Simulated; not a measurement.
Task: Charge is removed step by step from the 6s1/2 level of the berkelium ion Bk3+, starting from [Rn] 5f8. All-electron calculation, Dirac Kohn-Sham, LDA (Slater exchange, Perdew-Wang correlation), spin-unpolarised, spherical densities, finite nucleus; open shells are shared between the two j in proportion to 2j + 1; Fermi nuclear charge, rms radius 5.82 fm (estimated from 0.836 A^(1/3) + 0.57 fm). Program: a radial shooting solver on a logarithmic mesh with Libxc functionals. At the starting occupation the eigenvalue is -82.163 eV. Estimate the energy to remove one whole electron from this level, the eigenvalue at the end, and how far E(n) bends from a straight line.

Result: Delta-SCF 89.422 eV; final eigenvalue -96.804 eV; the deviation from the straight line is -1.831 eV at 0.5 electron removed, the largest on the grid computed. Slater's transition state (half an electron removed) gives 89.392 eV. Integrating minus the eigenvalue over the occupation (Janak's theorem) gives 89.422 eV. The mean slope of the eigenvalue, de/dn, is 14.6 eV per electron.

Run times: 9 timed runs behind this took 0.21 s of wall time each, on one thread (processor not recorded).
